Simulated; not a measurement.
A set of 12 reactions (substitution), with CCSD(T)/CBS values in kJ/mol:

| reaction | ΔE |
| --- | --- |
| `CC(=O)C(C)C` + `C=CCO` → `C=CCOC(C)=O` + `CCC` | -50.1 |
| `CC(F)C(F)(F)CF` + HBr → `CC(F)Br` + `FCC(F)F` | 34.7 |
| `OCC(F)(F)C(F)F` + `[OH][SnH3]` → `OC[O][SnH3]` + `FC(F)C(F)F` | 47.2 |
| `Ic1cccc2ccccc12` + HCl → `Clc1cccc2ccccc12` + HI | 17.5 |
| `[CH3][GeH]([Cl])[SeH]` + `B1N[SiH2]1` → `CN1B[SiH2]1` + `[Cl][GeH2][SeH]` | 71.5 |
| `CCCOCC` + `[NH2][AlH2]` → `CC[NH][AlH2]` + `CCOC` | 42.5 |
| `OC(F)(Cl)Cl` + HBr → `OC(F)(Cl)Br` + HCl | -0.3 |
| `C[S][SbH2]` + `CB(O)S` → `COB(C)S` + `[SH][SbH2]` | 33.8 |
| `FC(I)CI` + HBr → `BrCI` + `FCI` | 50.9 |
| `C=CC(=C)CC` + `N=C[SeH]` → `C=C/N=C\[SeH]` + `C=CCC` | 22.2 |
| `SC1=C[SiH2]1` + `OCF` → `FCOC1=C[SiH2]1` + H₂S | 33.9 |
| `CC(O)(O)S` + H₂Te → `CC(O)(O)[TeH]` + H₂S | -0.9 |

Isolated molecules relaxed with PBE0-D4/def2-TZVP; ΔE leaves out vibrations. CBS: MP2 limit from def2 TZ/QZ plus the TZ coupled-cluster correction, frozen cores. This one scheme is used for every species. Functionals use def2-TZVPP. B3LYP here is the variant with VWN-RPA as its local correlation; programs differ in this. Elements past krypton have def2 core potentials. For Br, Ge, I, Sb, Se, Sn, Te outer-core shells are correlated without core-valence functions, which leaves a few kJ/mol of doubt a bond. Scalar relativity is left out up to krypton. One conformer a species, not always the lowest.

**Question.** Give the mean, mean absolute and largest difference (level minus CCSD(T)/CBS, kJ/mol) for: PBE-D4, PBE0-D4, B3LYP-D4, ωB97X-V, ωB97M-V, PBE, PBE0, SCS-MP2/def2-TZVPP, CCSD(T)/def2-TZVPP, MP2/def2-QZVPP, SCS-MP2/def2-QZVPP, HF/CBS(def2), MP2/CBS(def2), CCSD/CBS(def2). (Best estimate.)

**Answer.** Computed: 
```json
{"level": "PBE-D4", "mean": "-5.4", "mean absolute": "6.0", "largest": "-11.5"}
{"level": "PBE0-D4", "mean": "-3.0", "mean absolute": "4.3", "largest": "-11.4"}
{"level": "B3LYP-D4", "mean": "-5.4", "mean absolute": "5.8", "largest": "-9.8"}
{"level": "ωB97X-V", "mean": "-2.8", "mean absolute": "5.6", "largest": "-13.6"}
{"level": "ωB97M-V", "mean": "-1.3", "mean absolute": "4.0", "largest": "-12.2"}
{"level": "PBE", "mean": "-6.8", "mean absolute": "7.6", "largest": "-15.5"}
{"level": "PBE0", "mean": "-4.3", "mean absolute": "6.1", "largest": "-15.0"}
{"level": "SCS-MP2/def2-TZVPP", "mean": "-1.6", "mean absolute": "2.5", "largest": "-4.7"}
{"level": "CCSD(T)/def2-TZVPP", "mean": "-1.0", "mean absolute": "2.1", "largest": "-4.8"}
{"level": "MP2/def2-QZVPP", "mean": "1.4", "mean absolute": "3.0", "largest": "8.6"}
{"level": "SCS-MP2/def2-QZVPP", "mean": "-1.1", "mean absolute": "2.2", "largest": "-5.8"}
{"level": "HF/CBS(def2)", "mean": "-6.2", "mean absolute": "10.4", "largest": "-19.6"}
{"level": "MP2/CBS(def2)", "mean": "1.9", "mean absolute": "3.9", "largest": "9.0"}
{"level": "CCSD/CBS(def2)", "mean": "-0.2", "mean absolute": "1.1", "largest": "3.1"}
```

The largest T1 diagnostic in the set is 0.014, for `B1N[SiH2]1` (customary mark 0.02).

CCSD(T)/CBS is a level of theory with its own doubt, and the functionals carry their triple-zeta basis error, so these figures describe this set and don't rank the functionals.

Wall times of runs on species here (2 to 18 atoms): PBE-D4/def2-TZVPP single point (44 runs), 0.2 to 21 s each on 2 to 4 threads, plus one NVIDIA H100 GPU for 8 of the runs; B3LYP-D4/def2-TZVPP single point (44 runs), 0.25 s to 2.3 min each on 2 to 4 threads, plus one NVIDIA H100 GPU for 8 of the runs; B97M-V/def2-TZVPP single point (38 runs), 0.55 to 18 s each on 2 to 4 threads, plus one NVIDIA H100 GPU for 5 of the runs; wB97M-V/def2-TZVPP single point (44 runs), 0.7 to 22 s each on 2 to 4 threads, plus one NVIDIA H100 GPU for 8 of the runs; PBE0-D4/def2-TZVP relaxation (44 runs), 0.6 to 77 s each on 2 to 4 threads, plus one NVIDIA H100 GPU for 8 of the runs; PBE0-D4/def2-TZVP vibrational analysis (35 runs), 1.5 s to 5.2 min each on 2 to 4 threads, plus one NVIDIA H100 GPU for 2 of the runs. They ran on various AMD EPYC, Arm Neoverse and Intel Xeon processors (where recorded). Some hosts and some GPUs were shared, and the program was a development build.
